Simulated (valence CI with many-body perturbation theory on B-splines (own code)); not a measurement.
**E1 line list for Cn³⁰⁺**

Level of theory: relativistic CI+MBPT: four valence electrons over a frozen Dirac-Fock core [Xe] 4f14 5d10, a basis of 7 s, 7 p, 7 d, 7 f, 4 g, 2 h functions for each j, with the one-electron correlation potential Σ1, the two-electron term Σ2, the three-electron term Σ3, Breit, model QED; selected CI, second order for the rest, scaled by the run's own slope (own B-spline code, finite nucleus).

The last digits are not significant, and no measured levels were compared; by estimate large intervals hold to a few tenths of a per cent, small ones and those within an open d or f shell to about a per cent. The start configuration was taken from a lighter ion of the sequence.

Lines 101 to 150 of 547 in falling wavelength, among levels below 341850 cm⁻¹, chosen from the strongest by gf and those to the six lowest levels. Wavelengths and rates use the calculated energies. Electric multipoles are in the length gauge, E1 and E2 with the static RPA response of the core. Weak lines are less certain than strong ones. Lines between different terms over intervals too small for the method are left out, as are lines whose strength nearly cancels. Where a level lies close to another of its J and parity, the split of strength between their lines is uncertain. The highest levels of a list are the least certain.

Levels are named by their leading jj configuration (3d3/2^4 stands for four electrons in 3d with j = 3/2), which in mixed levels can hold well under half, so a name can repeat and another be missing. Letters in brackets count levels of one name in rising energy.

```tsv
λ vac (Å)	Upper	Lower	A (s⁻¹)	S (a.u.)
1541	(5f7/2^4) J=2 [b]	(5f5/2 5f7/2^2 6s) J=3 [c]	1.16e+04	1.05e-04
1540	(5f5/2^2 5f7/2^2) J=2 [c]	(5f5/2^3 6s) J=1	1.51e+04	1.36e-04
1536	(5f7/2^3 6s) J=7	(5f5/2 5f7/2^3) J=7 [b]	1.09e+04	2.93e-04
1514	(5f5/2^2 5f7/2^2) J=3 [c]	(5f5/2^3 6s) J=3	9.74e+03	1.17e-04
1508	(5f5/2^2 5f7/2 6s) J=2 [a]	(5f5/2^3 5f7/2) J=3 [b]	1.37e+04	1.16e-04
1505	(5f5/2 5f7/2^2 6s) J=8 [a]	(5f5/2^2 5f7/2^2) J=9	3.60e+03	1.03e-04
1497	(5f5/2 5f7/2^2 6s) J=4 [c]	(5f5/2^2 5f7/2^2) J=4 [c]	7.27e+03	1.08e-04
1496	(5f5/2^2 5f7/2 6s) J=5 [d]	(5f5/2^3 5f7/2) J=4 [c]	1.14e+04	2.07e-04
1488	(5f5/2 5f7/2^2 6s) J=4 [d]	(5f5/2^2 5f7/2^2) J=5 [c]	4.00e+04	5.86e-04
1488	(5f5/2^2 5f7/2 6s) J=3 [a]	(5f5/2^3 5f7/2) J=3 [b]	1.36e+04	1.55e-04
1483	(5f5/2 5f7/2 6s^2) J=6	(5f5/2 5f7/2^2 6s) J=7 [a]	1.42e+04	2.98e-04
1466	(5f5/2 5f7/2^2 6s) J=1 [c]	(5f5/2^2 6s^2) J=2	2.80e+04	1.31e-04
1448	(5f7/2^3 6s) J=6	(5f5/2 5f7/2^3) J=5 [b]	7.44e+03	1.45e-04
1447	(5f5/2 5f7/2^2 6s) J=3 [d]	(5f5/2^2 5f7/2^2) J=4 [g]	1.91e+04	2.00e-04
1444	(5f5/2 5f7/2^2 6s) J=8 [b]	(5f5/2^2 5f7/2^2) J=8 [c]	5.62e+04	1.42e-03
1442	(5f5/2 5f7/2^2 6s) J=3 [b]	(5f5/2^2 5f7/2^2) J=4 [d]	2.71e+04	2.81e-04
1434	(5f7/2^3 6s) J=5 [b]	(5f5/2 5f7/2^3) J=6 [c]	1.60e+04	2.56e-04
1425	(5f7/2^3 6s) J=6	(5f5/2^2 5f7/2^2) J=6 [f]	5.52e+03	1.02e-04
1423	(5f5/2 5f7/2^2 6s) J=4 [d]	(5f5/2^2 5f7/2^2) J=4 [e]	1.72e+04	2.20e-04
1421	(5f5/2 5f7/2^2 6s) J=5 [c]	(5f5/2^2 5f7/2^2) J=6 [c]	1.47e+04	2.29e-04
1418	(5f5/2^3 6s) J=1	(5f5/2^4) J=2	1.06e+05	4.48e-04
1410	(5f5/2^2 5f7/2^2) J=2 [f]	(5f5/2^2 5f7/2 6s) J=3 [b]	2.05e+04	1.42e-04
1402	(5f5/2 5f7/2^2 6s) J=5 [e]	(5f5/2^2 5f7/2^2) J=5 [e]	1.18e+04	1.76e-04
1399	(5f5/2 5f7/2^2 6s) J=5 [b]	(5f5/2^2 5f7/2^2) J=6 [b]	2.27e+04	3.37e-04
1398	(5f7/2^3 6s) J=4	(5f5/2 5f7/2^3) J=4 [b]	1.26e+04	1.52e-04
1392	(5f7/2^3 6s) J=4	(5f5/2 5f7/2^3) J=5 [b]	2.69e+04	3.22e-04
1390	(5f5/2 5f7/2^2 6s) J=2 [d]	(5f5/2^2 6s^2) J=2	1.43e+04	9.47e-05
1388	(5f5/2^2 5f7/2 6s) J=4 [d]	(5f5/2^3 5f7/2) J=4 [c]	3.69e+04	4.38e-04
1382	(5f5/2 5f7/2^3) J=6 [e]	(5f5/2 5f7/2^2 6s) J=7 [c]	1.34e+04	2.27e-04
1379	(5f5/2^2 5f7/2 6s) J=5 [c]	(5f5/2^3 5f7/2) J=4 [b]	3.02e+04	4.30e-04
1374	(5f5/2^2 6s^2) J=2	(5f5/2^3 6s) J=3	4.11e+04	2.63e-04
1373	(5f5/2 5f7/2^2 6s) J=6 [c]	(5f5/2^2 5f7/2^2) J=6 [c]	8.67e+03	1.44e-04
1357	(5f5/2^2 5f7/2^2) J=3 [c]	(5f5/2^3 6s) J=2 [b]	1.42e+04	1.22e-04
1356	(5f5/2^3 6s) J=5	(5f5/2^4) J=4	9.99e+02	1.35e-05
1349	(5f5/2 5f7/2^2 6s) J=3 [f]	(5f5/2^2 5f7/2^2) J=2 [f]	4.46e+04	3.78e-04
1344	(5f5/2 5f7/2^2 6s) J=5 [a]	(5f5/2^2 5f7/2^2) J=5 [a]	2.15e+04	2.84e-04
1329	(5f5/2^2 5f7/2 6s) J=3 [d]	(5f5/2^3 5f7/2) J=4 [b]	3.11e+04	2.52e-04
1324	(5f7/2^3 6s) J=5 [b]	(5f5/2 5f7/2^3) J=6 [b]	4.07e+04	5.14e-04
1320	(5f5/2^2 5f7/2 6s) J=4 [a]	(5f5/2^3 5f7/2) J=4 [a]	1.86e+03	1.90e-05
1320	(5f5/2^3 6s) J=2 [a]	(5f5/2^4) J=2	9.55e+04	5.42e-04
1315	(5f5/2 5f7/2^2 6s) J=9	(5f5/2^2 5f7/2^2) J=10	6.39e+03	1.36e-04
1311	(5f5/2 5f7/2^2 6s) J=1 [a]	(5f5/2^2 5f7/2^2) J=2 [c]	3.35e+04	1.12e-04
1301	(5f5/2^2 5f7/2^2) J=4 [a]	(5f5/2^3 6s) J=4	4.91e+03	4.81e-05
1297	(5f5/2 5f7/2^2 6s) J=4 [f]	(5f5/2^2 5f7/2^2) J=5 [e]	9.08e+03	8.80e-05
1296	(5f5/2 5f7/2^2 6s) J=6 [d]	(5f5/2^2 5f7/2^2) J=5 [c]	7.40e+03	1.03e-04
1294	(5f5/2 5f7/2^2 6s) J=2 [d]	(5f5/2^2 5f7/2^2) J=3 [d]	2.19e+04	1.17e-04
1290	(5f5/2 5f7/2^2 6s) J=3 [b]	(5f5/2^2 5f7/2^2) J=4 [c]	2.69e+04	2.00e-04
1287	(5f7/2^4) J=2 [b]	(5f5/2 5f7/2^2 6s) J=2 [b]	5.94e+04	3.12e-04
1286	(5f5/2 5f7/2^2 6s) J=4 [f]	(5f5/2^2 5f7/2^2) J=3 [e]	4.91e+04	4.64e-04
1281	(5f5/2 5f7/2^2 6s) J=5 [c]	(5f5/2^2 5f7/2^2) J=6 [b]	1.76e+04	2.01e-04
```

Run time: the calculation behind this took 4.1 min on one thread of Intel Xeon at 2.3 GHz. The host was shared, so the time is rough.
